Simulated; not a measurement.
The gradient vanishes at this geometry of C2H9FSi2 (drawn as C[Si@H]([SiH3])CF).

```xyz
14

C     -0.1664     1.4140    -1.2322
Si     0.5449     0.0498    -0.1619
Si    -0.6719    -1.9457    -0.3595
C      0.5872     0.5984     1.6597
F     -0.7077     0.8030     2.1349
H     -0.2087     1.1109    -2.2806
H      0.4446     2.3176    -1.1642
H     -1.1797     1.6621    -0.9086
H      1.9675    -0.2142    -0.5340
H     -0.1275    -2.9812     0.5615
H     -0.5810    -2.4669    -1.7519
H     -2.1087    -1.7330    -0.0369
H      1.0678    -0.1522     2.2959
H      1.1395     1.5377     1.7779
```
Charge 0, spin multiplicity 1.

Question: A frequency calculation with PBE0/def2-TZVP, restricted as run follows. What does it show?

Answer: Minimum. Vibrational wavenumbers (cm⁻¹): 56, 88, 107, 142, 150, 190 (the lowest ones).
